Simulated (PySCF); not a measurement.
Al2(mu-Br)2(Cl)4 (Al2Br2Cl4), SMILES [Cl][Al]([Cl])[Br].[Cl][Al]([Cl])[Br] (of the two monomers; the molecule is their bridged dimer), neutral, multiplicity 1.

Geometry: PBE0-D3(BJ)/def2-SVP. The isomer is the one that the SMILES or the coordinates give; other isomers of the formula were not compared.

Calculation: ωB97X/def2-SVP (PySCF).

Computed frontier levels, gap, dipole moment and polarisability:
```json
{
  "highest_occupied_level": "-11.61 eV",
  "lowest_empty_level": "1.14 eV",
  "orbital_gap": "12.74 eV",
  "dipole_moment": "0.002 e·Å",
  "quadrupole, principal values (traceless, Buckingham form, about the centre of nuclear charge)": "-9.02, -6.28, 15.30 D·Å",
  "mean_static_polarisability": "100.4 bohr³ (14.87 Å³)",
  "polarisability_principal_values": "87.6, 100.5, 113.0 bohr³"
}
```
